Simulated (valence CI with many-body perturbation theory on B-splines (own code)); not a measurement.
Th XL: calculated level list

Level of theory: relativistic CI+MBPT: five valence electrons over a frozen Dirac-Fock core [Kr] 4d10, a basis of 7 s, 7 p, 7 d, 7 f, 4 g, 2 h functions for each j, with the one-electron correlation potential Σ1 (screened to all orders), the two-electron term Σ2, the three-electron term Σ3, Breit, model QED; selected single and double excitations, second order for the rest (own B-spline code, finite nucleus).

The last digits are not significant, and no measured levels were compared; by estimate large intervals hold to a few tenths of a per cent, small ones and those within an open d or f shell to about a per cent. Core correlation moves these levels by up to 8500 cm⁻¹, and in measured spectra 5 to 20 % of such shifts remained as error; rates that hang on mixing are uncertain with them. Among the levels kept, up to 600 cm⁻¹ of a level comes from second order outside the variational space, and about a tenth of that is noise between levels of different J, which matters for small intervals. Only levels of the ground parity were solved; by the run's estimate the other parity begins above the list, which can be wrong where configurations are misplaced.

Levels 1 to 45 of 51, with energies above the lowest level, (4f5/2^5) J=5/2. "Leading %" is the weight of the configuration and term that name the level; weights of strongly mixed levels are sums over their largest components and can fall short. In the jj column 3d3/2^4 stands for four electrons in 3d with j = 3/2. Lifetimes count E1, E2, E3, M1 and M2 decay at the calculated energies, and are blank where another channel may lead or the interval is too uncertain; long ones can be off by a factor of two.

```tsv
No.	Configuration	Term	J	E (cm⁻¹)	Leading %	Lifetime	g	Leading jj
1	4f5	4G°	5/2	0.0	36		0.671	4f5/2^5 (89 %)
2	4f5	6H°	7/2	66716	52	72.3 μs	0.937	4f5/2^4 4f7/2 (90 %)
3	4f5	6H°	5/2	78420	31	79.1 μs	0.929	4f5/2^4 4f7/2 (85 %)
4	4f5	6F°	3/2	84242	40	136 μs	0.862	4f5/2^4 4f7/2 (93 %)
5	4f5	6F°	1/2	94159	52	14.7 ms	-0.238	4f5/2^4 4f7/2 (83 %)
6	4f5	6H°	9/2	101270	47	500 μs	1.024	4f5/2^4 4f7/2 (69 %)
7	4f5	2L°	15/2	107550	25		1.002	4f5/2^4 4f7/2 (95 %)
8	4f5	6H°	11/2	115340	26	10.1 ms	1.037	4f5/2^4 4f7/2 (77 %)
9	4f5	6F°	7/2	120800	34	223 μs	1.164	4f5/2^4 4f7/2 (61 %)
10	4f5	4I°	13/2	121160	24	27.5 ms	1.027	4f5/2^4 4f7/2 (81 %)
11	4f5	6F°	9/2	140660	22	560 μs	1.168	4f5/2^4 4f7/2 (65 %)
12	4f5	6F°	5/2	155890	32	81.7 μs	1.330	4f5/2^4 4f7/2 (48 %)
13	4f5	4G°	11/2	161270	29	630 μs	1.195	4f5/2^4 4f7/2 (57 %)
14	4f5	4I°	9/2	170260	33	33.0 μs	0.984	4f5/2^3 4f7/2^2 (79 %)
15	4f5	6H°	5/2	171250	23	27.7 μs	0.942	4f5/2^3 4f7/2^2 (78 %)
16	4f5	4M°	15/2	176330	33	81.4 μs	1.079	4f5/2^3 4f7/2^2 (92 %)
17	4f5	4F°	3/2	176950	33	59.4 μs	1.036	4f5/2^3 4f7/2^2 (68 %)
18	4f5	4K°	11/2	179350	36	64.6 μs	1.027	4f5/2^3 4f7/2^2 (71 %)
19	4f5	4F°	3/2	180750	25	95.8 μs	1.377	4f5/2^4 4f7/2 (50 %)
20	4f5	6H°	13/2	182300	38	88.0 μs	1.045	4f5/2^3 4f7/2^2 (77 %)
21	4f5	2P°	1/2	187830	59	40.3 μs	0.298	4f5/2^3 4f7/2^2 (82 %)
22	4f5	4H°	7/2	192820	33	47.4 μs	0.963	4f5/2^3 4f7/2^2 (70 %)
23	4f5	4M°	17/2	192970	56	90.3 μs	1.015	4f5/2^3 4f7/2^2 (98 %)
24	4f5	4G°	7/2	200490	40	50.5 μs	1.005	4f5/2^3 4f7/2^2 (78 %)
25	4f5	6F°	9/2	209640	29	69.8 μs	1.045	4f5/2^3 4f7/2^2 (59 %)
26	4f5	4L°	15/2	212150	51	135 μs	1.000	4f5/2^3 4f7/2^2 (92 %)
27	4f5	4H°	9/2	212730	31	116 μs	1.034	4f5/2^3 4f7/2^2 (88 %)
28	4f5	2D°	5/2	214810	25	48.8 μs	1.061	4f5/2^3 4f7/2^2 (55 %)
29	4f5	4M°	19/2	214870	38	5.16 ms	1.038	4f5/2^3 4f7/2^2 (90 %)
30	4f5	2N°	21/2	219000	46	1.32 s	1.045	4f5/2^3 4f7/2^2 (95 %)
31	4f5	4H°	11/2	219190	25	150 μs	1.074	4f5/2^3 4f7/2^2 (84 %)
32	4f5	2M°	17/2	222500	47	25.9 ms	1.005	4f5/2^3 4f7/2^2 (96 %)
33	4f5	4K°	13/2	222700	54	160 μs	0.974	4f5/2^3 4f7/2^2 (90 %)
34	4f5	4P°	3/2	222710	33	91.1 μs	1.385	4f5/2^3 4f7/2^2 (72 %)
35	4f5	4I°	13/2	226410	33	107 μs	1.057	4f5/2^3 4f7/2^2 (92 %)
36	4f5	6P°	7/2	228210	31	130 μs	1.382	4f5/2^3 4f7/2^2 (60 %)
37	4f5	4F°	5/2	229290	40	88.2 μs	0.873	4f5/2^3 4f7/2^2 (81 %)
38	4f5	4F°	9/2	234980	26	61.7 μs	1.080	4f5/2^3 4f7/2^2 (84 %)
39	4f5	2I°	11/2	236420	27	83.9 μs	1.050	4f5/2^3 4f7/2^2 (51 %)
40	4f5	2K°	15/2	243930	34	113 μs	1.090	4f5/2^3 4f7/2^2 (78 %)
41	4f5	4G°	5/2	244940	34	38.6 μs	1.162	4f5/2^3 4f7/2^2 (84 %)
42	4f5	4G°	7/2	249900	29	55.1 μs	1.062	4f5/2^3 4f7/2^2 (72 %)
43	4f5	2H°	11/2	253080	47	74.4 μs	1.030	4f5/2^3 4f7/2^2 (81 %)
44	4f5	2D°	3/2	254870	24	94.7 μs	1.321	4f5/2^3 4f7/2^2 (89 %)
45	4f5	4F°	7/2	256590	18	355 μs	1.148	4f5/2^3 4f7/2^2 (73 %)
```

Where two levels of one J and parity lie close, their mixing, g and order are uncertain.

The ionisation energy to 4f4 5I_4 of the next ion comes out as 1750.1 eV (NIST: 1760 ± 90 eV (theoretical)). All 51 levels together are meant to be complete up to 269530 cm⁻¹.

Time and hardware: the calculation behind this needed 9.9 min of wall time on one thread of Arm Neoverse V1. The host was shared with other jobs.
